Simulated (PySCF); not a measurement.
A table of computed properties in which two entries of one column were swapped by mistake.

| no. | species (SMILES) | level of the electronic properties | HOMO–LUMO gap | smallest rotational constant | HOMO energy |
| --- | --- | --- | --- | --- | --- |
| 1 | O=S(=O)([O-])CCC(F)(F)F | PBE0/pcSseg-1 | 8.06 eV | 0.545 GHz | -2.41 eV |
| 2 | C#CC#CN=C=S | PBE0/pcSseg-1 | 5.03 eV | 0.604 GHz | -7.10 eV |
| 3 | C/C(=C/CC1CC1)C(Cl)Cl | PBE0/pcSseg-1 | 6.93 eV | 1.066 GHz | -7.43 eV |
| 4 | Cc1cccc([P@](C)(=O)[O-])c1 | PBE0/pcSseg-1 | 5.33 eV | 0.541 GHz | -2.15 eV |
| 5 | O=CO[C@H](F)CC(=O)[O-] | PBE0/pcSseg-1 | 7.58 eV | 0.495 GHz | -2.43 eV |
| 6 | Clc1pccc2ccccc12 | PBE0/pcSseg-1 | 4.43 eV | 0.499 GHz | -6.60 eV |

Geometries and rotational constants: GFN2-xTB. Each SMILES stands for a single optimised conformer of the isolated species, non-relativistic unless stated; the electronic structure was computed with PySCF and density fitting.

The conformers computed, where there is a choice (atom-mapped SMILES and torsion angles):
- `[O:1]=[S:2](=[O:3])([O-:4])[CH2:5][CH2:6][C:7]([F:8])([F:9])[F:10]`: O1–S2–C5–C6 -60°, S2–C5–C6–C7 180°, C5–C6–C7–F8 180°
- `[CH3:1]/[C:2](=[CH:3]/[CH2:4][CH:5]1[CH2:6][CH2:7]1)[CH:8]([Cl:9])[Cl:10]`: C2–C3–C4–C5 104°, C3–C4–C5–C6 -155°, C1–C2–C8–Cl9 64°
- `[CH3:1][c:2]1[cH:3][cH:4][cH:5][c:6]([P@:7]([CH3:8])(=[O:9])[O-:10])[cH:11]1`: C5–C6–P7–C8 90°
- `[O:1]=[CH:2][O:3][C@H:4]([F:5])[CH2:6][C:7](=[O:8])[O-:9]`: O1–C2–O3–C4 50°, C2–O3–C4–F5 -162°, O3–C4–C6–C7 -44°, C4–C6–C7–O8 18°

**Question.** Which two entries changed places?

**Answer.** The smallest rotational constant of rows 3 and 5. The true values are 0.495 GHz for `C/C(=C/CC1CC1)C(Cl)Cl` (22 atoms, 94 electrons) and 1.066 GHz for `O=CO[C@H](F)CC(=O)[O-]` (13 atoms, 70 electrons), the smallest and the largest in that column.

**Question.** Restore the column in rising order.

**Answer.** row 3: 0.495 GHz, row 6: 0.499 GHz, row 4: 0.541 GHz, row 1: 0.545 GHz, row 2: 0.604 GHz, row 5: 1.066 GHz.

**Question.** Give the restored column in cm⁻¹.

**Answer.** row 1: 0.0182 cm⁻¹, row 2: 0.0202 cm⁻¹, row 3: 0.0165 cm⁻¹, row 4: 0.0180 cm⁻¹, row 5: 0.0356 cm⁻¹, row 6: 0.0166 cm⁻¹.

Run times: 6 timed runs behind this (PBE0/pcSseg-1 NMR shielding; inputs of 8 to 22 atoms) took 11 s to 1.7 min of wall time each (median 48 s), on one thread of various Arm Neoverse and Intel Xeon processors (where recorded). Some hosts were shared with other jobs.
